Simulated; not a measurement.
Reactions of CH7BOSi, SMILES `BC(O)[SiH3]`.

Calculated with an electronic-structure code (gas phase, PBE0-D4/def2-TZVP geometries, no zero-point term in ΔE). CCSD(T)/CBS is the MP2 limit (def2-TZVPP, def2-QZVPP) plus CCSD(T) − MP2 in def2-TZVPP, frozen cores. This one scheme is used for every species. DFT in def2-TZVPP. Each species was taken in one conformer, which may not be the lowest. Close contacts that the SMILES don't draw, and that count in the energies: O···B 1.68 Å in `BCO`; O···B 1.66 Å in `BC(O)O`; O···B 1.70 Å in `BC(O)OBCl`.

```tsv
reaction	ωB97X-V (kcal/mol)	HF/CBS(def2) (kcal/mol)	PBE0-D4 (kcal/mol)	CCSD/CBS(def2) (kcal/mol)	CCSD(T)/CBS(def2) (kcal/mol)
`BC(O)[SiH3]` + `O[SiH](Cl)Cl` → `[SiH3]O[SiH](Cl)Cl` + `BCO`	-25.2	-28.1	-22.2	-25.7	-25.3
`BC(O)[SiH3]` + H₂O → `BC(O)O` + SiH₄	9.8	12.3	11.7	13.9	13.3
`BC(O)[SiH3]` → `BO[SiH2]C`	-77.6	-87.1	-74.7	-80.5	-79.3
`BC(O)[SiH3]` + `SC1CO1` → `[SiH3]SC1CO1` + `BCO`	-14.4	-11.8	-14.1	-13.9	-14.5
`BC(O)[SiH3]` → `CB[SiH2]O`	-38.5	-43.6	-37.7	-40.8	-39.7
`BC(O)[SiH3]` + `O[SiH3]` → `OC([SiH3])O[SiH3]` + BH₃	17.0	12.6	20.9	18.5	19.1
`BC(O)[SiH3]` + `BNC` → `CNB[SiH3]` + `BCO`	2.4	7.2	2.1	3.4	2.8
`BC(O)[SiH3]` + `OBCl` → `BC(O)OBCl` + SiH₄	14.3	16.1	16.5	16.9	16.4
`BC(O)[SiH3]` + CH₃SH → `CSC(O)[SiH3]` + BH₃	13.3	11.5	15.8	13.2	13.1
`BC(O)[SiH3]` + H–F → `BC(F)[SiH3]` + H₂O	-1.1	-3.7	0.6	-0.1	0.5
```

Largest T1 diagnostic: 0.014, for `CNB[SiH3]`.

Wall times of runs on species here (2 to 13 atoms): PBE0-D4/def2-TZVPP single point (22 runs), 0.15 to 8.5 s each on 2 to 4 threads; CCSD(T)/def2-TZVPP single point (22 runs), 0.25 s to 9.9 min each on 2 to 4 threads, plus one NVIDIA H100 GPU for one of the runs. They ran on various AMD EPYC, Arm Neoverse and Intel Xeon processors (where recorded). Some hosts and some GPUs were shared with other jobs. The program was a development build.
